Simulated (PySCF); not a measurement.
PySCF job for C3H6BFO2, SMILES C=C(C)OB(O)F, ωB97X/def2-TZVP. Geometry optimised at ωB97X-D3(BJ)/def2-SVP. Other conformers were not sampled.

```python
import numpy as np
from pyscf import gto, scf, dft, lo
from pyscf.data import radii
from pyscf.prop.polarizability import rks as pol

mol = gto.M(
    atom='''
    C    -1.67208081   -1.02875799    0.05722500
    C    -1.20809941    0.22243324    0.02054988
    C    -2.00563514    1.45606344    0.32110462
    O     0.07817175    0.54626876   -0.34921239
    B     1.21224449   -0.17171600   -0.12897989
    O     2.36277895    0.26003976   -0.70136402
    F     1.21739335   -1.27030448    0.64322102
    H    -1.04143845   -1.88765326   -0.17791979
    H    -2.71145657   -1.20962775    0.33694876
    H    -1.54751125    2.00683732    1.15846536
    H    -3.04303778    1.20556446    0.57906140
    H    -2.00116097    2.12662998   -0.55291967
    H     3.11412882   -0.29933048   -0.47639157
    ''',
    basis='def2-TZVP',
    charge=0,
    spin=0,
    max_memory=1600,
    verbose=4,
)
mf = dft.RKS(mol, xc='wb97x').density_fit(auxbasis='def2-universal-jkfit')
mf.grids.level = 3
mf.conv_tol = 1e-10
mf.max_cycle = 100
mf.kernel()
mf.analyze()

# [left out here: the lines that compute and print the populations, bond orders, multipoles, ESP charges and polarizability]
```

It prints:

```
PySCF version 2.14.0

[INPUT] verbose = 4
[INPUT] num. atoms = 13
[INPUT] num. electrons = 54
[INPUT] charge = 0
[INPUT] spin (= nelec alpha-beta = 2S) = 0
[INPUT] symmetry False subgroup None
[INPUT] Mole.unit = angstrom
[INPUT] Symbol           X                Y                Z      unit          X                Y                Z       unit  Magmom
[INPUT]  1 C     -1.672080810000  -1.028757990000   0.057225000000 AA   -3.159774789041  -1.944070849558   0.108139577478 Bohr   0.0
[INPUT]  2 C     -1.208099410000   0.222433240000   0.020549880000 AA   -2.282977016149   0.420337904600   0.038833645093 Bohr   0.0
[INPUT]  3 C     -2.005635140000   1.456063440000   0.321104620000 AA   -3.790101120404   2.751561121592   0.606799789133 Bohr   0.0
[INPUT]  4 O      0.078171750000   0.546268760000  -0.349212390000 AA    0.147723198178   1.032298346806  -0.659915776405 Bohr   0.0
[INPUT]  5 B      1.212244490000  -0.171716000000  -0.128979890000 AA    2.290810082113  -0.324496211206  -0.243736667677 Bohr   0.0
[INPUT]  6 O      2.362778950000   0.260039760000  -0.701364020000 AA    4.465005108387   0.491403927898  -1.325385911424 Bohr   0.0
[INPUT]  7 F      1.217393350000  -1.270304480000   0.643221020000 AA    2.300540017367  -2.400527562008   1.215511565363 Bohr   0.0
[INPUT]  8 H     -1.041438450000  -1.887653260000  -0.177919790000 AA   -1.968033446092  -3.567147679542  -0.336219675240 Bohr   0.0
[INPUT]  9 H     -2.711456570000  -1.209627750000   0.336948760000 AA   -5.123910315953  -2.285865160174   0.636740874412 Bohr   0.0
[INPUT] 10 H     -1.547511250000   2.006837320000   1.158465360000 AA   -2.924372437183   3.792372911356   2.189182255196 Bohr   0.0
[INPUT] 11 H     -3.043037780000   1.205564460000   0.579061400000 AA   -5.750507990904   2.278186654909   1.094267455307 Bohr   0.0
[INPUT] 12 H     -2.001160970000   2.126629980000  -0.552919670000 AA   -3.781646164469   4.018748230489  -1.044866745185 Bohr   0.0
[...]
pop of  0 C 2py           1.06934
pop of  0 C 2pz           1.11211
pop of  0 C 3px           0.00383
pop of  0 C 3py           0.00531
pop of  0 C 3pz           0.00576
pop of  0 C 4px           0.00052
pop of  0 C 4py           0.00093
pop of  0 C 4pz           0.00054
pop of  0 C 3dxy          0.00165
pop of  0 C 3dyz          0.00109
pop of  0 C 3dz^2         0.00174
pop of  0 C 3dxz          0.00065
pop of  0 C 3dx2-y2       0.00160
pop of  0 C 4dxy          0.00035
pop of  0 C 4dyz          0.00012
pop of  0 C 4dz^2         0.00006
pop of  0 C 4dxz          0.00007
pop of  0 C 4dx2-y2       0.00031
pop of  0 C 4f-3          0.00028
pop of  0 C 4f-2          0.00011
pop of  0 C 4f-1          0.00038
pop of  0 C 4f+0          0.00039
pop of  0 C 4f+1          0.00034
pop of  0 C 4f+2          0.00015
pop of  0 C 4f+3          0.00075
pop of  1 C 1s            1.99992
pop of  1 C 2s            0.92599
pop of  1 C 3s            0.00409
pop of  1 C 4s            0.00071
pop of  1 C 5s            0.00019
pop of  1 C 2px           0.79936
pop of  1 C 2py           1.04444
pop of  1 C 2pz           0.95269
pop of  1 C 3px           0.00519
pop of  1 C 3py           0.00491
pop of  1 C 3pz           0.00274
pop of  1 C 4px           0.00068
pop of  1 C 4py           0.00055
pop of  1 C 4pz           0.00035
pop of  1 C 3dxy          0.00216
pop of  1 C 3dyz          0.00198
pop of  1 C 3dz^2         0.00190
pop of  1 C 3dxz          0.00234
pop of  1 C 3dx2-y2       0.00196
pop of  1 C 4dxy          0.00062
pop of  1 C 4dyz          0.00013
pop of  1 C 4dz^2         0.00010
pop of  1 C 4dxz          0.00018
pop of  1 C 4dx2-y2       0.00055
pop of  1 C 4f-3          0.00024
pop of  1 C 4f-2          0.00013
pop of  1 C 4f-1          0.00054
pop of  1 C 4f+0          0.00041
pop of  1 C 4f+1          0.00041
pop of  1 C 4f+2          0.00013
pop of  1 C 4f+3          0.00070
pop of  2 C 1s            1.99991
pop of  2 C 2s            1.01863
pop of  2 C 3s            0.00231
pop of  2 C 4s            0.00095
pop of  2 C 5s            0.00004
pop of  2 C 2px           1.10090
pop of  2 C 2py           1.06403
pop of  2 C 2pz           1.13024
pop of  2 C 3px           0.00379
pop of  2 C 3py           0.00330
pop of  2 C 3pz           0.00213
pop of  2 C 4px           0.00025
pop of  2 C 4py           0.00045
pop of  2 C 4pz           0.00017
pop of  2 C 3dxy          0.00156
pop of  2 C 3dyz          0.00138
pop of  2 C 3dz^2         0.00100
pop of  2 C 3dxz          0.00080
pop of  2 C 3dx2-y2       0.00098
pop of  2 C 4dxy          0.00008
pop of  2 C 4dyz          0.00020
pop of  2 C 4dz^2         0.00008
pop of  2 C 4dxz          0.00014
pop of  2 C 4dx2-y2       0.00051
pop of  2 C 4f-3          0.00015
pop of  2 C 4f-2          0.00032
pop of  2 C 4f-1          0.00080
pop of  2 C 4f+0          0.00003
pop of  2 C 4f+1          0.00016
pop of  2 C 4f+2          0.00029
pop of  2 C 4f+3          0.00046
pop of  3 O 1s            1.99995
pop of  3 O 2s            1.50991
pop of  3 O 3s            0.00303
pop of  3 O 4s            0.00071
pop of  3 O 5s            0.00003
pop of  3 O 2px           1.33723
pop of  3 O 2py           1.76876
pop of  3 O 2pz           1.73737
pop of  3 O 3px           0.00401
pop of  3 O 3py           0.00422
pop of  3 O 3pz           0.00305
pop of  3 O 4px           0.00029
pop of  3 O 4py           0.00061
pop of  3 O 4pz           0.00059
pop of  3 O 3dxy          0.00278
pop of  3 O 3dyz          0.00186
pop of  3 O 3dz^2         0.00212
pop of  3 O 3dxz          0.00101
pop of  3 O 3dx2-y2       0.00144
pop of  3 O 4dxy          0.00028
pop of  3 O 4dyz          0.00015
pop of  3 O 4dz^2         0.00023
pop of  3 O 4dxz          0.00008
pop of  3 O 4dx2-y2       0.00010
pop of  3 O 4f-3          0.00050
pop of  3 O 4f-2          0.00004
pop of  3 O 4f-1          0.00008
pop of  3 O 4f+0          0.00019
pop of  3 O 4f+1          0.00023
pop of  3 O 4f+2          0.00017
pop of  3 O 4f+3          0.00026
pop of  4 B 1s            1.99965
pop of  4 B 2s            0.56361
pop of  4 B 3s            0.00848
pop of  4 B 4s            0.00054
pop of  4 B 5s            0.00136
pop of  4 B 2px           0.62976
pop of  4 B 2py           0.53139
pop of  4 B 2pz           0.50731
pop of  4 B 3px           0.01214
pop of  4 B 3py           0.01715
pop of  4 B 3pz           0.01141
pop of  4 B 4px           0.00351
pop of  4 B 4py           0.00185
pop of  4 B 4pz           0.00095
pop of  4 B 3dxy          0.00471
pop of  4 B 3dyz          0.00195
pop of  4 B 3dz^2         0.00391
pop of  4 B 3dxz          0.00548
pop of  4 B 3dx2-y2       0.00382
pop of  4 B 4dxy          0.00076
pop of  4 B 4dyz          0.00075
pop of  4 B 4dz^2         0.00025
pop of  4 B 4dxz          0.00037
pop of  4 B 4dx2-y2       0.00084
pop of  4 B 4f-3          0.00050
pop of  4 B 4f-2          0.00071
pop of  4 B 4f-1          0.00054
pop of  4 B 4f+0          0.00039
pop of  4 B 4f+1          0.00053
pop of  4 B 4f+2          0.00057
pop of  4 B 4f+3          0.00054
pop of  5 O 1s            1.99996
pop of  5 O 2s            1.55810
pop of  5 O 3s            0.00298
pop of  5 O 4s            0.00108
pop of  5 O 5s            0.00003
pop of  5 O 2px           1.42506
pop of  5 O 2py           1.73159
pop of  5 O 2pz           1.77929
pop of  5 O 3px           0.00581
pop of  5 O 3py           0.00278
pop of  5 O 3pz           0.00235
pop of  5 O 4px           0.00034
pop of  5 O 4py           0.00061
pop of  5 O 4pz           0.00046
pop of  5 O 3dxy          0.00341
pop of  5 O 3dyz          0.00323
pop of  5 O 3dz^2         0.00244
pop of  5 O 3dxz          0.00213
pop of  5 O 3dx2-y2       0.00154
pop of  5 O 4dxy          0.00016
pop of  5 O 4dyz          0.00030
pop of  5 O 4dz^2         0.00020
pop of  5 O 4dxz          0.00018
pop of  5 O 4dx2-y2       0.00019
pop of  5 O 4f-3          0.00048
pop of  5 O 4f-2          0.00007
pop of  5 O 4f-1          0.00007
pop of  5 O 4f+0          0.00024
pop of  5 O 4f+1          0.00017
pop of  5 O 4f+2          0.00018
pop of  5 O 4f+3          0.00015
pop of  6 F 1s            1.99997
pop of  6 F 2s            1.77514
pop of  6 F 3s            0.00286
pop of  6 F 4s            0.00078
pop of  6 F 5s            0.00003
pop of  6 F 2px           1.92755
pop of  6 F 2py           1.78060
pop of  6 F 2pz           1.82786
pop of  6 F 3px           0.00270
pop of  6 F 3py           0.00069
pop of  6 F 3pz           0.00105
pop of  6 F 4px           0.00021
pop of  6 F 4py           0.00050
pop of  6 F 4pz           0.00035
pop of  6 F 3dxy          0.00084
pop of  6 F 3dyz          0.00345
pop of  6 F 3dz^2         0.00108
pop of  6 F 3dxz          0.00047
pop of  6 F 3dx2-y2       0.00206
pop of  6 F 4dxy          0.00009
pop of  6 F 4dyz          0.00054
pop of  6 F 4dz^2         0.00011
pop of  6 F 4dxz          0.00006
pop of  6 F 4dx2-y2       0.00030
pop of  6 F 4f-3          0.00007
pop of  6 F 4f-2          0.00003
pop of  6 F 4f-1          0.00008
pop of  6 F 4f+0          0.00004
pop of  6 F 4f+1          0.00000
pop of  6 F 4f+2          0.00015
pop of  6 F 4f+3          0.00003
pop of  7 H 1s            0.86636
pop of  7 H 2s            0.00471
pop of  7 H 3s            0.00237
pop of  7 H 2px           0.00031
pop of  7 H 2py           0.00064
pop of  7 H 2pz           0.00021
pop of  8 H 1s            0.86762
pop of  8 H 2s            0.00450
pop of  8 H 3s            0.00230
pop of  8 H 2px           0.00079
pop of  8 H 2py           0.00009
pop of  8 H 2pz           0.00029
pop of  9 H 1s            0.86878
pop of  9 H 2s            0.00420
pop of  9 H 3s            0.00228
pop of  9 H 2px           0.00015
pop of  9 H 2py           0.00027
pop of  9 H 2pz           0.00047
pop of  10 H 1s           0.87249
pop of  10 H 2s           0.00378
pop of  10 H 3s           0.00214
pop of  10 H 2px          0.00080
pop of  10 H 2py          0.00003
pop of  10 H 2pz          0.00006
pop of  11 H 1s           0.86454
pop of  11 H 2s           0.00437
pop of  11 H 3s           0.00233
pop of  11 H 2px          0.00002
pop of  11 H 2py          0.00036
pop of  11 H 2pz          0.00050
pop of  12 H 1s           0.62130
pop of  12 H 2s           0.00805
pop of  12 H 3s           0.00625
pop of  12 H 2px          0.00090
pop of  12 H 2py          0.00117
pop of  12 H 2pz          0.00135
 [note: PySCF takes these on meta-Lowdin orbitals]
 ** Mulliken atomic charges  **
charge of    0C =     -0.33853
charge of    1C =      0.24370
charge of    2C =     -0.33602
charge of    3O =     -0.38131
charge of    4B =      0.68424
charge of    5O =     -0.52558
charge of    6F =     -0.32972
charge of    7H =      0.12540
charge of    8H =      0.12442
charge of    9H =      0.12385
charge of   10H =      0.12069
charge of   11H =      0.12788
charge of   12H =      0.36098
Dipole moment(X, Y, Z, Debye):  0.14731, -0.31691,  0.51282
Mulliken charges [-0.3513  0.2207 -0.3376 -0.3117  0.4675 -0.4181 -0.2526  0.1345  0.1291
  0.1255  0.1191  0.1331  0.3416] spin [0. 0. 0. 0. 0. 0. 0. 0. 0. 0. 0. 0. 0.]
lowdin charges [-0.2112 -0.2876 -0.2542  0.4215 -1.0471  0.1989  0.3042  0.1312  0.13
  0.1322  0.1305  0.1342  0.2174] spin [0. 0. 0. 0. 0. 0. 0. 0. 0. 0. 0. 0. 0.]
meta_lowdin charges [-0.3385  0.2437 -0.336  -0.3813  0.6842 -0.5256 -0.3297  0.1254  0.1244
  0.1239  0.1207  0.1279  0.361 ] spin [0. 0. 0. 0. 0. 0. 0. 0. 0. 0. 0. 0. 0.]
IAO charges [-0.3917  0.2402 -0.4206 -0.4039  0.7547 -0.5679 -0.3563  0.1531  0.1528
  0.1529  0.1486  0.1572  0.381 ] spin [0. 0. 0. 0. 0. 0. 0. 0. 0. 0. 0. 0. 0.]
bond order C1-C2: Mayer 1.862, Wiberg (Lowdin) 2.069
bond order C1-C3: Mayer 0.027, Wiberg (Lowdin) 0.213
bond order C2-C3: Mayer 0.957, Wiberg (Lowdin) 1.246
bond order C1-O4: Mayer 0.015, Wiberg (Lowdin) 0.165
bond order C2-O4: Mayer 0.958, Wiberg (Lowdin) 1.397
bond order C3-O4: Mayer 0.004, Wiberg (Lowdin) 0.122
bond order C2-B5: Mayer 0.030, Wiberg (Lowdin) 0.237
bond order O4-B5: Mayer 1.224, Wiberg (Lowdin) 1.777
bond order B5-O6: Mayer 1.358, Wiberg (Lowdin) 2.013
bond order B5-F7: Mayer 1.155, Wiberg (Lowdin) 2.010
bond order C1-H8: Mayer 0.976, Wiberg (Lowdin) 0.877
bond order C2-H8: Mayer -0.010, Wiberg (Lowdin) 0.117
bond order C1-H9: Mayer 0.965, Wiberg (Lowdin) 0.880
bond order C2-H9: Mayer 0.003, Wiberg (Lowdin) 0.124
bond order C3-H10: Mayer 0.960, Wiberg (Lowdin) 0.890
bond order C3-H11: Mayer 0.991, Wiberg (Lowdin) 0.894
bond order C3-H12: Mayer 0.967, Wiberg (Lowdin) 0.889
bond order B5-H13: Mayer 0.028, Wiberg (Lowdin) 0.152
bond order O6-H13: Mayer 0.866, Wiberg (Lowdin) 0.941
dipole / D [ 0.1473 -0.3169  0.5128] traceless quadrupole (Buckingham) / D A [[ 9.4992 -5.5104 -0.3001]
 [-5.5104 -3.3206  4.391 ]
 [-0.3001  4.391  -6.1786]]
ESP charges [-0.8094  0.6123 -0.7152 -0.4044  0.761  -0.6718 -0.3305  0.2699  0.2538
  0.1995  0.199   0.1998  0.436 ]
Isotropic polarizability 56.4375808119
Polarizability anisotropy 21.5241317326
 [note: both in bohr^3; PySCF takes this anisotropy from the diagonal elements only, so it depends on the axes; the off-diagonal elements (xy 2.39, xz -3.70, yz -1.02) make the rotation-invariant anisotropy larger]
```

The run converged.
